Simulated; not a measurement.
`O/C([SiH3])=C/S` + H₂ → `C=C(O)[SiH3]` + H₂S  (hydrogenolysis of a C–S bond)

Program: an electronic-structure code. Geometries: PBE0-D4/def2-TZVP. ΔE: electronic, gas phase. CCSD(T)/CBS adds triple-zeta CCSD(T) − MP2 to the extrapolated MP2 energy (def2 sets, frozen cores). This one scheme is used for every species. Functionals use def2-TZVPP. B3LYP here is the variant with VWN-RPA as its local correlation; programs differ in this. HSE06 is defined as in plane-wave codes. Each species was taken in one conformer, which may not be the lowest.

`O/C([SiH3])=C/S`:

```xyz
11

O    -1.971    0.269   -0.051
C    -0.621    0.163   -0.110
Si    0.202   -0.226    1.550
C     0.075    0.312   -1.243
S     1.828    0.330   -1.199
H    -2.320    0.475   -0.927
H     0.985   -1.481    1.452
H     1.074    0.890    1.988
H    -0.897   -0.403    2.535
H    -0.415    0.525   -2.192
H     2.060   -0.853   -1.801
```

H₂:

```xyz
2

H     0.060    0.266   -0.255
H    -0.060   -0.266    0.255
```

`C=C(O)[SiH3]`:

```xyz
10

C    -1.396    0.137    0.798
C    -0.395    0.415   -0.035
O    -0.454    1.557   -0.787
Si    1.084   -0.727   -0.191
H    -2.253    0.796    0.891
H    -1.370   -0.759    1.402
H     0.326    1.637   -1.341
H     1.216   -1.189   -1.600
H     0.911   -1.883    0.719
H     2.330    0.016    0.144
```

H₂S:

Z-matrix (Å, degrees):
```
S
H 1 1.341
H 1 1.341 2 92.3
```

Q: Is it downhill or uphill in electronic energy at CCSD(T)/CBS, and by how much? (Best estimate.)

A: Computed: Downhill: ΔE = -61.1 kJ/mol.

Q: What do these levels give: B3LYP-D4, r2SCANh-D4, HSE06-D4, BLYP, r2SCAN, r2SCANh, HF/def2-SVP, MP2/def2-SVP, CCSD(T)/def2-SVP, HF/def2-TZVPP, MP2/def2-TZVPP, CCSD/CBS(def2)? (Estimate.)

A: Computed: B3LYP-D4 -58.9, r2SCANh-D4 -57.2, HSE06-D4 -55.9, BLYP -69.0, r2SCAN -57.6, r2SCANh -59.4, HF/def2-SVP -89.4, MP2/def2-SVP -55.8, CCSD(T)/def2-SVP -63.9, HF/def2-TZVPP -88.5, MP2/def2-TZVPP -53.5, CCSD/CBS(def2) -68.1 kJ/mol.

Q: What do rigid-rotor, harmonic-oscillator terms from PBE0-D4/def2-TZVP frequencies (298.15 K, 1 bar) make of the CCSD(T)/CBS value? (An estimate is asked.)

A: Computed: ΔZPE = +12.8 kJ/mol, ΔH = -50.0 kJ/mol, ΔS = 50 J/(mol·K), ΔG = -64.8 kJ/mol. Modes under 50 cm⁻¹ make the entropy rough.

Largest T1 diagnostic among the species: 0.013.

In def2-TZVPP, CCSD(T) changes the Hartree–Fock value by +25.4 kJ/mol (the triples alone add +7.0 kJ/mol) and MP2 changes it by +35.0 kJ/mol. From PBE to PBE0 (25 % exact exchange), in def2-TZVPP and without D4, ΔE moves by −5.1 kJ/mol. The D4 term adds +12.5 kJ/mol with B3LYP and +6.7 kJ/mol with PBE0; it sums over pairs of atoms, weighted by their polarisabilities, and B3LYP, whose exchange is more repulsive, gets the larger term.

Wall-clock times of runs on species here (2 to 11 atoms): PBE0-D4/def2-TZVPP single point (4 runs), 0.05 to 3.5 s each; CCSD(T)/def2-SVP single point (4 runs), 0.1 to 4.8 s each; B3LYP-D4/def2-TZVPP single point (4 runs), 0.1 to 5.5 s each; PBE0-D4/def2-TZVP relaxation (4 runs), 0.15 to 52 s each; CCSD(T)/def2-TZVPP single point (4 runs), 0.1 s to 2.7 min each; PBE0-D4/def2-TZVP vibrational analysis (4 runs), 0.15 s to 2.8 min each. They ran on 2 to 4 threads of Arm Neoverse V1 or Arm Neoverse V2 (where recorded). Some hosts were shared, and the program was a development build.
